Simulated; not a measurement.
Consider the substitution at a C–C bond: `C/C(Br)=C\F` + `Cl[SiH2][SeH]` → `C[Se][SiH2]Cl` + `F/C=C/Br`.

Calculated with an electronic-structure code (gas phase, PBE0-D4/def2-TZVP geometries, no zero-point term in ΔE). CBS: MP2 limit from def2 TZ/QZ plus the TZ coupled-cluster correction, frozen cores. Double bonds are as drawn, so ΔE can hold a change between cis and trans. DFT in def2-TZVPP. B3LYP here is the variant with VWN-RPA as its local correlation; programs differ in this. For Br, Se outer-core shells are correlated without core-valence functions, which leaves a few kJ/mol of doubt a bond. Scalar relativity is left out up to krypton. One conformer a species, not always the lowest.

`C/C(Br)=C\F`:

```xyz
9

C    -0.706   -0.766   -0.501
C     0.321   -0.100    0.335
Br    1.285   -1.201    1.531
C     0.630    1.187    0.327
F    -0.002    2.041   -0.488
H    -0.254   -1.542   -1.123
H    -1.194   -0.035   -1.148
H    -1.463   -1.244    0.125
H     1.382    1.660    0.943
```

`Cl[SiH2][SeH]`:

Z-matrix (Å, degrees):
```
Si
Se 1 2.271
Cl 1 2.048 2 106.0
H 1 1.481 2 111.7 3 -118.0
H 1 1.481 2 111.8 3 118.0
H 2 1.471 1 91.4 3 179.2
```

`C[Se][SiH2]Cl`:

Z-matrix (Å, degrees):
```
C
Se 1 1.958
H 1 1.088 2 106.2
H 1 1.088 2 110.2 3 -118.8
H 1 1.088 2 109.9 3 118.7
Si 2 2.249 1 96.6 3 179.4
Cl 6 2.061 2 112.4 1 64.2
H 6 1.480 2 107.0 1 -176.4
H 6 1.482 2 111.0 1 -53.9
```

`F/C=C/Br`:

Cartesian coordinates in Å:
```
F -0.566 1.734 -0.249
C -0.438 0.412 -0.365
C 0.424 -0.250 0.382
Br 0.614 -2.104 0.229
H -1.095 -0.022 -1.108
H 1.061 0.229 1.112
```

| level | ΔE (kJ/mol) |
| --- | --- |
| B3LYP-D4 | 16.6 |
| CAM-B3LYP-D4 | 20.9 |
| BLYP | 14.3 |
| PBE0 | 19.7 |
| r2SCANh | 20.9 |
| RPA@PBE/def2-TZVPP | 17.0 |
| CCSD/def2-TZVPP | 19.2 |
| HF/CBS(def2) | 19.7 |

(1) What does CCSD(T)/CBS give? (An estimate is asked.)

(2) What do rigid-rotor, harmonic-oscillator terms from PBE0-D4/def2-TZVP frequencies (298.15 K, 1 bar) make of the CCSD(T)/CBS value? (Estimate.)

Largest T1 diagnostic among the species: 0.010.

Answers

(1) The calculation gave: +19.0 kJ/mol. The listed levels differ from it by -2.4, 1.9, -4.7, 0.7, 1.9, -2.0, 0.2, 0.7 kJ/mol.

(2) Computed: ΔZPE = +5.5 kJ/mol, ΔH = +24.8 kJ/mol, ΔS = 2 J/(mol·K), ΔG = +24.2 kJ/mol.

Leaving LDA and LC-ωPBE aside and taking each functional with its dispersion term where it has one, the values, not all of them listed here, spread over 8.8 kJ/mol, from BLYP-D4 to B97M-V. LDA lies +11.6 kJ/mol from PBE without D4. From BLYP to BHLYP (50 % exact exchange), in def2-TZVPP and without D4, ΔE moves by +6.1 kJ/mol.

CCSD(T)/CBS has its own doubt, a few kJ/mol and more with outer-core shells, so smaller differences from it don't rank the levels.

Wall times of runs on species here (6 to 9 atoms): BLYP-D4/def2-TZVPP single point (4 runs), 1.4 to 2.4 s each; PBE0-D4/def2-TZVPP single point (4 runs), 2.2 to 3.6 s each; CAM-B3LYP-D4/def2-TZVPP single point (4 runs), 2.6 to 3.6 s each; B97M-V/def2-TZVPP single point (4 runs), 4.9 to 11 s each; PBE0-D4/def2-TZVP relaxation (4 runs), 13 to 26 s each; PBE0-D4/def2-TZVP vibrational analysis (4 runs), 80 s to 2.5 min each. They ran on 2 to 4 threads of Arm Neoverse V1 (where recorded). Some hosts were shared, so the times are rough. The program was a development build.
